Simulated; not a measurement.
Results of a calculation; reference values are marked as such.
Ionisation of Lr, [Rn] 5f14 7s2 7p1, to Lr+, [Rn] 5f14 7s2, under several functionals. Dirac Kohn-Sham, spin-unpolarised, spherical densities, finite nucleus; open shells fill j = l - 1/2 first; a radial shooting solver on a logarithmic mesh with Libxc functionals.

| functional | E(Lr) (hartree) | Exc (hartree) | IE (eV) | -e(HOMO) (eV) | <r> HOMO (bohr) | IE error (eV) |
|---|---|---|---|---|---|---|
| Wu-Cohen GGA | -37724.3225 | -592.1526 | 4.716 | 2.387 | 4.427 | -0.244 |
| LDA (Slater exchange, Perdew-Zunger correlation) | -37708.3754 | -576.0661 | 4.878 | 2.509 | 4.434 | -0.082 |
| revPBE | -37727.1882 | -595.0446 | 4.661 | 2.356 | 4.506 | -0.299 |
| exchange-only B88 | -37722.2868 | -590.0862 | 4.119 | 1.823 | 4.697 | -0.841 |
| SOGGA | -37716.9691 | -584.7341 | 4.636 | 2.325 | 4.464 | -0.324 |
| HCTH/407 | -37744.3193 | -612.6916 | 4.772 | 2.470 | 4.639 | -0.188 |
| BP86 | -37729.8923 | -597.7672 | 4.852 | 2.509 | 4.443 | -0.108 |

NIST Atomic Spectra Database: 4.96 eV (measured). Closest: LDA (Slater exchange, Perdew-Zunger correlation). The Delta-SCF values span 0.76 eV, the total energies 35.94 hartree. The highest occupied level is 7p1/2. Spin polarisation and multiplet splitting are left out, so open shells lie too high by an amount that depends on their filling.

Beside tabulated values, note that spin-unpolarised runs miss the spin-polarisation part of the exchange energy of open shells.

Run times: 14 timed runs behind this needed 0.2 to 0.24 s of wall time each (median 0.22 s), on one thread (processor not recorded).
